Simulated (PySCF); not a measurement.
hydrogen isocyanide (CHN), singlet, geometry from GFN2-xTB.

Here is a job for PySCF.
```python
from pyscf import gto, scf, dft, tdscf

mol = gto.M(
    atom='''
C    -0.000000   -0.000000   -0.733210
N     0.000000    0.000000    0.425228
H     0.000000    0.000000    1.422665
''',
    basis='6-31g',
    charge=0,
    spin=0,
    verbose=4,
)

mf = dft.RKS(mol)
mf.xc = 'pbe0'
mf.kernel()
td = mf.TDDFT()
td.nstates = 5
td.kernel()
td.analyze()
```

**Question.** Give the HOMO energy at the level PBE0/6-31G, TDDFT in PySCF.

**Answer.** -8.61 eV

**Question.** What total energy does PBE0/6-31G, TDDFT give?

**Answer.** -93.2517 Eh

**Question.** Give the number of basis functions at the level PBE0/6-31G, TDDFT.

**Answer.** 20

**Question.** Give the lowest singlet excitation energy found at the level PBE0/6-31G, TDDFT.

**Answer.** 8.59 eV
